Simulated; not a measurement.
Au IV, 76 electrons, occupied as [Kr] 4d10 4f14 5s1 5p6 5d9 (not the ground configuration). Method: scalar-relativistic Kohn-Sham, XLYP, spin-polarised, spherical densities, point nucleus; open shells are filled with parallel spins first (spin-orbit coupling, left out, can overturn this in heavy ions); computed with a radial shooting solver on a logarithmic mesh with Libxc functionals.

Local quantities along the radius. ELF = 1/(1 + alpha^2) is the electron localisation function; alpha = (tau - tau_W)/tau_unif compares the Pauli kinetic energy density with that of the uniform gas (summed over spins); s = |grad rho|/(2 (3 pi^2)^(1/3) rho^(4/3)) is the reduced gradient; r v_xc is r times the local exchange-correlation potential of spin up (hartree bohr). tau is taken from the large components.

| r (bohr) | ELF | alpha | s | r v_xc |
|---|---|---|---|---|
| 0.001547 | 0.999 | 0.02608 | 0.7426 | -0.1792 |
| 0.001801 | 0.999 | 0.02791 | 0.7024 | -0.1944 |
| 0.00208 | 0.999 | 0.03011 | 0.6711 | -0.2106 |
| 0.002421 | 0.999 | 0.03306 | 0.6447 | -0.2297 |
| 0.002796 | 0.999 | 0.03663 | 0.6256 | -0.2497 |
| 0.003255 | 0.998 | 0.04153 | 0.6113 | -0.2727 |
| 0.003759 | 0.998 | 0.04763 | 0.6031 | -0.2962 |
| 0.004377 | 0.997 | 0.05624 | 0.6001 | -0.3225 |
| 0.005054 | 0.995 | 0.06737 | 0.6024 | -0.3486 |
| 0.005884 | 0.993 | 0.08376 | 0.6106 | -0.3769 |
| 0.006795 | 0.989 | 0.1059 | 0.6236 | -0.4037 |
| 0.007911 | 0.981 | 0.1403 | 0.6428 | -0.4313 |
| 0.009136 | 0.965 | 0.1891 | 0.6655 | -0.4558 |
| 0.01064 | 0.933 | 0.2681 | 0.6922 | -0.4792 |
| 0.01228 | 0.872 | 0.3836 | 0.7160 | -0.4981 |
| 0.0143 | 0.756 | 0.5686 | 0.7306 | -0.5145 |
| 0.01651 | 0.600 | 0.8162 | 0.7208 | -0.5271 |
| 0.01923 | 0.441 | 1.126 | 0.6676 | -0.5391 |
| 0.0222 | 0.350 | 1.362 | 0.5696 | -0.5528 |
| 0.02585 | 0.338 | 1.399 | 0.4389 | -0.5795 |
| 0.02985 | 0.404 | 1.214 | 0.3352 | -0.6284 |
| 0.03475 | 0.534 | 0.9348 | 0.2834 | -0.7026 |
| 0.04014 | 0.656 | 0.7246 | 0.2894 | -0.7762 |
| 0.04672 | 0.731 | 0.6071 | 0.3349 | -0.8413 |
| 0.05396 | 0.736 | 0.5994 | 0.3959 | -0.8832 |
| 0.06282 | 0.661 | 0.7159 | 0.4572 | -0.9040 |
| 0.07255 | 0.517 | 0.9660 | 0.4794 | -0.9057 |
| 0.08446 | 0.377 | 1.286 | 0.4206 | -0.9047 |
| 0.09754 | 0.356 | 1.346 | 0.3009 | -0.9352 |
| 0.1136 | 0.469 | 1.063 | 0.2149 | -1.035 |
| 0.1311 | 0.624 | 0.7760 | 0.2283 | -1.145 |
| 0.1527 | 0.713 | 0.6350 | 0.3132 | -1.218 |
| 0.1763 | 0.683 | 0.6819 | 0.4206 | -1.223 |
| 0.2053 | 0.501 | 0.9979 | 0.5015 | -1.171 |
| 0.237 | 0.308 | 1.499 | 0.4361 | -1.111 |
| 0.276 | 0.312 | 1.486 | 0.2307 | -1.141 |
| 0.3187 | 0.504 | 0.9914 | 0.1535 | -1.303 |
| 0.371 | 0.680 | 0.6853 | 0.2228 | -1.435 |
| 0.4285 | 0.719 | 0.6256 | 0.3405 | -1.466 |
| 0.4988 | 0.646 | 0.7407 | 0.4782 | -1.407 |
| 0.5761 | 0.480 | 1.042 | 0.5840 | -1.301 |
| 0.6707 | 0.317 | 1.468 | 0.5822 | -1.200 |
| 0.7745 | 0.313 | 1.483 | 0.4618 | -1.177 |
| 0.9017 | 0.464 | 1.074 | 0.3864 | -1.229 |
| 1.041 | 0.607 | 0.8051 | 0.4297 | -1.257 |
| 1.212 | 0.643 | 0.7451 | 0.5456 | -1.228 |
| 1.4 | 0.588 | 0.8371 | 0.6956 | -1.155 |
| 1.63 | 0.466 | 1.070 | 0.9035 | -1.042 |
| 1.882 | 0.322 | 1.452 | 1.179 | -0.9134 |
| 2.191 | 0.179 | 2.139 | 1.620 | -0.7705 |
| 2.531 | 0.083 | 3.324 | 2.296 | -0.6492 |
| 2.946 | 0.028 | 5.863 | 3.525 | -0.5752 |
| 3.402 | 0.008 | 11.38 | 5.703 | -0.5961 |
| 3.961 | 0.001 | 27.45 | 10.60 | -0.4599 |
| 4.574 | 0.000 | 78.26 | 21.06 | -0.2032 |
| 5.325 | 0.000 | 302.0 | 48.54 | -0.1266 |

On this mesh the ELF has minima near r = 0.026, 0.098, 0.24, 0.77 bohr, which separate the shells, and maxima near 0.054 (0.74), 0.15 (0.71), 0.43 (0.72), 1.2 (0.64).

Run time: the calculation behind this took 0.33 s on one thread of Arm Neoverse V2. The host was shared with other jobs.
